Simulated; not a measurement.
The rutherfordium ion Rf+, configuration [Rn] 5f14 6d1 7s2. Calculated with a radial shooting solver on a logarithmic mesh with Libxc functionals: Dirac Kohn-Sham, PBEsol, spin-unpolarised, spherical densities, point nucleus; open shells fill j = l - 1/2 first. Some entries of the table are withheld. Estimate them.

| orbital | occ. | eigenvalue (hartree) | r(max) (bohr) |
|---|---|---|---|
| 1s1/2 | 2 | -5796.994 | 0.006310 |
| 2s1/2 | 2 | -1137.498 | 0.03964 |
| 2p1/2 | 2 | -1099.994 | 0.02710 |
| 2p3/2 | 4 | -835.1496 | 0.03778 |
| 3s1/2 | 2 | -298.0641 | 0.1131 |
| 3p1/2 | 2 | (1) | 0.1038 |
| 3p3/2 | 4 | (2) | 0.1247 |
| 3d3/2 | 4 | -193.4104 | 0.09488 |
| 3d5/2 | 6 | -181.7498 | 0.1002 |
| 4s1/2 | 2 | -81.40791 | 0.2505 |
| 4p1/2 | 2 | (3) | 0.2456 |
| 4p3/2 | 4 | (4) | 0.2846 |
| 4d3/2 | 4 | -44.41143 | 0.2709 |
| 4d5/2 | 6 | -41.41184 | 0.2814 |
| 4f5/2 | 6 | -25.85519 | 0.2329 |
| 4f7/2 | 8 | -25.00282 | 0.2374 |
| 5s1/2 | 2 | -19.50866 | (5) |
| 5p1/2 | 2 | -16.23062 | 0.5143 |
| 5p3/2 | 4 | -11.55854 | 0.5906 |
| 5d3/2 | 4 | -6.89026 | 0.6197 |
| 5d5/2 | 6 | -6.21066 | 0.6429 |
| 6s1/2 | 2 | -3.13339 | 1.047 |
| 6p1/2 | 2 | -2.11973 | 1.125 |
| 6p3/2 | 4 | -1.36251 | 1.343 |
| 5f5/2 | 6 | -0.98747 | (6) |
| 5f7/2 | 8 | -0.87778 | (7) |
| 7s1/2 | 2 | -0.45786 | 2.651 |
| 6d3/2 | 1 | -0.36652 | 1.818 |
| 6d5/2 | 0 | -0.32598 | 1.947 |

Answer. 
(1) 3p1/2 eigenvalue (hartree): -281.2397
(2) 3p3/2 eigenvalue (hartree): -218.2741
(3) 4p1/2 eigenvalue (hartree): -73.61205
(4) 4p3/2 eigenvalue (hartree): -56.21621
(5) 5s1/2 r(max) (bohr): 0.5054
(6) 5f5/2 r(max) (bohr): 0.7357
(7) 5f7/2 r(max) (bohr): 0.7515

Run time: the run behind this needed 0.19 s on one thread (processor not recorded).
